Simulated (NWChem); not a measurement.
Species: AlH4SF; SMILES of its parts S.[F][AlH2]

```xyz
7

Al    -0.6578    -0.9221     0.0000
H     -1.4094    -0.8805     1.4003
H     -1.4094    -0.8805    -1.4003
F      0.8751    -1.5992     0.0000
S      0.0917     1.5708     0.0000
H      1.0136     1.5036     0.9831
H      1.0136     1.5036    -0.9831
```
Atoms are numbered in this order, from 1.

Computed with NWChem. Pople sets run with spherical d functions. Geometry: optimised at B3LYP/6-31G* (spherical d). B3LYP is NWChem's, with the RPA form of VWN correlation. Vertical excitations in the gas phase; the lowest state need not have the same character in each row.

```json
[
 {"level": "PBE/6-31G*, full TDDFT", "lowest excitation, singlet (eV)": "5.12", "oscillator strength of that lowest state": "0.023", "lowest state with f > 0.02, singlet (eV)": "5.12", "oscillator strength of that bright state": "0.023", "orbital gap (eV)": "5.04"},
 {"level": "B3LYP/6-31G*, full TDDFT", "lowest excitation, singlet (eV)": "6.16", "oscillator strength of that lowest state": "0.023", "lowest state with f > 0.02, singlet (eV)": "6.16", "oscillator strength of that bright state": "0.023", "orbital gap (eV)": "6.96"},
 {"level": "BHandHLYP/6-31G*, full TDDFT", "lowest excitation, singlet (eV)": "6.93", "oscillator strength of that lowest state": "0.001", "lowest state with f > 0.02, singlet (eV)": "7.66", "oscillator strength of that bright state": "0.020", "orbital gap (eV)": "9.79"},
 {"level": "CAM-B3LYP/6-31G*, full TDDFT", "lowest excitation, singlet (eV)": "?", "oscillator strength of that lowest state": "0.001", "lowest state with f > 0.02, singlet (eV)": "?", "oscillator strength of that bright state": "?", "orbital gap (eV)": "?"}
]
```

**Question.** What belongs in the gaps?

**Answer.** 
- CAM-B3LYP/6-31G*, full TDDFT, lowest excitation, singlet (eV): 6.77
- CAM-B3LYP/6-31G*, full TDDFT, lowest state with f > 0.02, singlet (eV): 7.76
- CAM-B3LYP/6-31G*, full TDDFT, oscillator strength of that bright state: 0.067
- CAM-B3LYP/6-31G*, full TDDFT, orbital gap (eV): 10.04
